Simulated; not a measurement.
Consider the redistribution: `F[Si](F)([SiH3])Cl` + `C[O][ZnH]` → `[SiH3][O][ZnH]` + `C[Si](F)(F)Cl`.

Program: an electronic-structure code. Geometries: PBE0-D4/def2-TZVP. ΔE: electronic, gas phase. CCSD(T)/CBS adds triple-zeta CCSD(T) − MP2 to the extrapolated MP2 energy (def2 sets, frozen cores). DFT in def2-TZVPP. Scalar relativity is left out up to krypton.

`F[Si](F)([SiH3])Cl`:

```xyz
8

F    -1.845    0.890    0.945
Si   -0.827    0.688   -0.253
F    -0.320    2.134   -0.657
Si    0.945   -0.697    0.359
Cl   -1.869   -0.064   -1.830
H     0.393   -2.023    0.731
H     1.667   -0.098    1.510
H     1.855   -0.830   -0.805
```

`C[O][ZnH]`:

Cartesian coordinates in Å:
```
C -0.587 0.081 0.866
O -0.098 0.644 -0.314
Zn 0.989 -0.030 -1.537
H -1.231 0.811 1.371
H 0.212 -0.190 1.571
H -1.192 -0.819 0.689
H 1.907 -0.495 -2.646
```

`[SiH3][O][ZnH]`:

Cartesian coordinates in Å:
```
Si 0.676 -0.926 0.096
O -0.157 0.330 -0.491
Zn -1.230 1.714 -0.291
H 1.526 -0.528 1.256
H 1.565 -1.484 -0.959
H -0.234 -2.014 0.560
H -2.146 2.907 -0.171
```

`C[Si](F)(F)Cl`:

Z-matrix (Å, degrees):
```
C
Si 1 1.832
H 1 1.091 2 110.4
H 1 1.092 2 110.1 3 120.0
H 1 1.092 2 110.4 3 -120.0
F 2 1.582 1 111.0 3 -179.3
F 2 1.582 1 111.0 3 -61.0
Cl 2 2.029 1 112.6 3 59.9
```

```csv
species,RPA@PBE/def2-TZVPP energy (Eh)
`F[Si](F)([SiH3])Cl`,-1239.73106
`C[O][ZnH]`,-1894.15831
`[SiH3][O][ZnH]`,-2145.22994
`C[Si](F)(F)Cl`,-988.74901
```

(1) Work out ΔE.

Largest T1 diagnostic among the species: 0.017.

Results:

(1) ΔE = (-2145.22994) + (-988.74901) − (-1239.73106) − (-1894.15831) = -0.08958 Eh = -2.44 eV. CCSD(T)/CBS gives -2.54 eV.

From PBE to PBE0 (25 % exact exchange), in def2-TZVPP and without D4, ΔE moves by −0.17 eV. Leaving LDA and LC-ωPBE aside and taking each functional with its dispersion term where it has one, the values, not all of them listed here, spread over 0.41 eV, from BHLYP-D4 to revPBE-D4. LDA lies −0.07 eV from PBE without D4. At CCSD(T), def2-SVP lies +0.18 eV from the extrapolated value and def2-TZVPP +0.01 eV.

Wall-clock times of runs on species here (7 to 8 atoms): revPBE-D4/def2-TZVPP single point (4 runs), 0.95 to 2.4 s each on 2 to 4 threads; LC-wPBE/def2-TZVPP single point (3 runs), 1.1 to 2.4 s each on 2 to 4 threads; BHLYP-D4/def2-TZVPP single point (4 runs), 1.3 to 3.1 s each on 2 to 4 threads; CCSD(T)/def2-SVP single point (2 runs), 1.9 to 3 s each on 4 threads; PBE0-D4/def2-TZVP relaxation (4 runs), 12 to 25 s each on 2 to 4 threads; CCSD(T)/def2-TZVPP single point (2 runs), 46 s to 1.8 min each on 4 threads. They ran on various AMD EPYC, Arm Neoverse and Intel Xeon processors (where recorded). Some hosts were shared, and the program was a development build.
